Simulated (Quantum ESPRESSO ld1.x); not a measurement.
The numbers below are computed, except where a source is named.
Task: The mean radii <r> (bohr) of the occupied orbitals of an atom or ion are listed with their occupations. Code: ld1.x of Quantum ESPRESSO 7.5. Model: non-relativistic Kohn-Sham, revPBE, spin-unpolarised, spherical densities, point nucleus.

orbital  occ.      <r>
1s          2  0.01759
2s          2  0.07383
2p          6  0.06232
3s          2   0.1849
3p          6   0.1757
3d         10   0.1527
4s          2   0.4002
4p          6   0.4013
4d         10   0.4017
4f         14   0.3993
5s          2   0.8597
5p          6   0.9089
5d         10    1.062
6s          2    2.110
6p          6    2.531

Name the element and its charge.

Result: Z = 86, radon, charge 0: Rn in [Rn]. The 1s radius gives Z: for a bare nucleus <r> = 1.5/Z, 0.01744 bohr for Z = 86, and screening makes it slightly larger (0.01759 here). The occupations add up to 86, and the charge is Z minus that.

Cost: the calculation behind this took 0.73 s (wall time) on one thread (processor not recorded).
